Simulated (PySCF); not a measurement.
Mo(CO)6, C6MoO6 (singlet state).
SMILES: `[O+]#[C-]->[Mo](<-[C-]#[O+])(<-[C-]#[O+])(<-[C-]#[O+])(<-[C-]#[O+])<-[C-]#[O+]`

Method used: PBE0-D3(BJ)/def2-SVP geometry optimisation, gas phase, def2 core potentials past Kr (PySCF).

Masses are those of the commonest isotopes; rigid-rotor values at the optimised geometry. 

Give the principal moments of inertia and the rotational constants in MHz.

Ia = 854.61, Ib = 854.89, Ic = 855.46 u·Å²; 505379 MHz·u·Å²/I gives A = 591.4, B = 591.2, C = 590.8 MHz.

Classify the top.

A spherical top, as the point group Oh requires three equal moments.

The point group Oh allows no dipole (computed: 0.01 D), so a rigid rotor has no electric-dipole lines.

Whether it is a minimum is left open (no frequencies). No vibrational averaging or centrifugal distortion is included, and the geometry carries the error of its method.

The run took 5.1 min of wall time on one thread, Intel Xeon Platinum 8259CL at 2.50 GHz (x86_64), no GPU, on a shared host, and the process peaked at 0.98 GiB of memory. That covers the optimisation of the geometry.
